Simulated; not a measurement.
Values are calculated unless marked as measured or tabulated.
Exchange energies: the exact (Fock) value of the Kohn-Sham orbitals and density-functional approximations, as 100 (|E| - |E exact|)/|E exact|, negative where the magnitude is too small. Species: B4+ 1s1; No+ [Rn] 5f14 7s1; Rn [Rn]; Ta50+ [Ar] 3d5. Level of theory: non-relativistic Kohn-Sham, PBE, spin-polarised, spherical densities, point nucleus (a radial shooting solver on a logarithmic mesh with Libxc functionals). Every spin shell is full or empty, so the densities are truly spherical. Functionals are evaluated on that one density, not self-consistently.

functional            B4+       No+        Rn     Ta50+
exact (hartree)  -1.55628  -511.626  -387.363  -189.119
LDA                -14.19     -3.36     -3.72     -5.82
RPBE                -0.32     -0.19     -0.27     -0.27
PW91                -1.71     +0.08     0.00     -0.19
WC                  -3.97     -0.52     -0.64     -1.18
B86b                -1.06     +0.02     -0.05     -0.12
APBE                -0.47     +0.24     +0.19     +0.22
r2SCAN              +0.04     -0.21     -0.22     -0.16
MVS                 +0.05     +0.05     +0.04     -0.12

Time and hardware: 4 timed runs behind this took 0.06 to 0.31 s of wall time each, on one thread (processor not recorded).
